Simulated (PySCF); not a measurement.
Predicted microwave data (PBE0-D3(BJ)/def2-SVP geometry optimisation, gas phase (PySCF)) for one isomer of C2H7ClSi2:

```
Rotational constants : A = 3279, B = 1581, C = 1181 MHz
Dipole components    : |μa| = 0.72 D, |μb| = 1.71 D, |μc| = 0.02 D
Inertial defect      : -45.65 u·Å²
κ                    : -0.62
```

Question: Which candidate fits, each taken in the one conformer that was computed?
A. `[SiH3:1]/[CH:2]=[CH:3]\[SiH2:4][Cl:5]` with C2–C3–Si4–Cl5 -52°
B. `[SiH3]/C=C(\[SiH3])Cl`
C. `[Cl:1][CH:2]1[SiH2:3][CH2:4][SiH2:5]1` with Cl1–C2–Si3–C4 -144°, C2–Si3–C4–Si5 20°, Si3–C4–Si5–C2 -20°, Cl1–C2–Si5–C4 144°
D. `[SiH3:1]/[CH:2]=[CH:3]/[SiH2:4][Cl:5]` with C2–C3–Si4–Cl5 -2°
E. `[SiH2]1C[SiH](C1)Cl`

Answer: A. It is [SiH3]/C=C\[SiH2]Cl, an asymmetric top, point group C1. The candidates at the same level (rigid rotor, commonest isotopes):

| SMILES | A (MHz) | B (MHz) | C (MHz) | μa (D) | μb (D) | μc (D) | Δ (u·Å²) | point group | rotor |
| --- | --- | --- | --- | --- | --- | --- | --- | --- | --- |
| [SiH3]/C=C\[SiH2]Cl | 3279 | 1581 | 1181 | 0.72 | 1.71 | 0.02 | -45.65 | C1 | asymmetric top |
| [SiH3]/C=C(\[SiH3])Cl | 3319 | 1396 | 1006 | 0.74 | 0.28 | 0.00 | -11.92 | Cs | asymmetric top |
| Cl[SiH]1C[SiH2]C1 | 5153 | 1457 | 1361 | 1.40 | 0.00 | 0.64 | -73.49 | Cs | near-prolate asymmetric top |
| [SiH3]/C=C/[SiH2]Cl | 5527 | 919.9 | 803.5 | 0.68 | 1.15 | 0.01 | -11.84 | near Cs | near-prolate asymmetric top |
| ClC1[SiH2]C[SiH2]1 | 3880 | 1775 | 1304 | 2.12 | 0.00 | 0.77 | -27.33 | Cs | asymmetric top |

`[SiH3]/C=C/[SiH2]Cl` has A 69 % too high; `ClC1[SiH2]C[SiH2]1` has A 18 % too high; `Cl[SiH]1C[SiH2]C1` has A 57 % too high; `[SiH3]/C=C(\[SiH3])Cl` has C 15 % too low. No structure here is proved a minimum.

Timing: 5 timed runs behind this (PBE0-D3(BJ)/def2-SVP geometry optimisation; inputs of 12 atoms) needed 26 s to 2.6 min of wall time each (median 65 s), on one thread of various Arm Neoverse processors. The hosts were shared with other jobs.
